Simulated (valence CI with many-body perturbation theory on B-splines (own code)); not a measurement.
The numbers below are computed, except where a source is named.
# Ra LXVII: what each term of the Hamiltonian does

Method: configuration interaction combined with many-body perturbation theory (CI+MBPT): four valence electrons over a frozen Dirac-Fock core [Ar], a basis of 9 s, 9 p, 10 d, 8 f, 5 g, 3 h, 1 i functions for each j, with the one-electron correlation potential Σ1 (screened to all orders), the two-electron term Σ2, the three-electron term Σ3, Breit, model QED; selected single and double excitations, second order for the rest (own B-spline code, finite nucleus).

No measured spectrum was set against this ion. As an estimate, large intervals hold to a few tenths of a per cent, small ones and those within an open d or f shell to about a per cent. The list stops below the first excitations out of the core. Only levels of the ground parity were solved; by the run's estimate the other parity begins above the list, which can be wrong where configurations are misplaced.

Each rung adds one term. CI alone is the Dirac-Coulomb CI over the frozen core; QED comes last and gives the full result, which names the levels. Energies are above (3d3/2^4) J=0 on the same rung, in eV.

Levels are named by their leading jj configuration (3d3/2^4 stands for four electrons in 3d with j = 3/2), which in mixed levels can hold well under half, so a name can repeat and another be missing.

```
              Level  CI alone    + Σ1    + Σ2    + Σ3  + Breit    Full
(3d3/2^3 3d5/2) J=1    155.83  156.24  156.99  157.15   153.69  154.11
(3d3/2^3 3d5/2) J=4    172.72  173.14  173.92  173.91   167.41  167.82
(3d3/2^3 3d5/2) J=2    177.30  177.73  178.07  178.27   173.48  173.90
(3d3/2^3 3d5/2) J=3    181.26  181.68  182.09  182.17   177.19  177.61
```

(1) How does the ionisation energy move along the ladder, and which term matters most?

## Answers

(1) CI alone 7722.2, + Σ1 7724.9, + Σ2 7734.2, + Σ3 7734.4, + Breit 7724.8, + QED 7725.3 eV. The largest step is Breit, -9.5 eV, with Σ2 about as large (9.3). NIST lists 7720 ± 40 eV (theoretical).

Cost: the calculation behind this took 76 s (wall time) on one thread of Arm Neoverse V1. The host was shared with other jobs, which can slow a run.
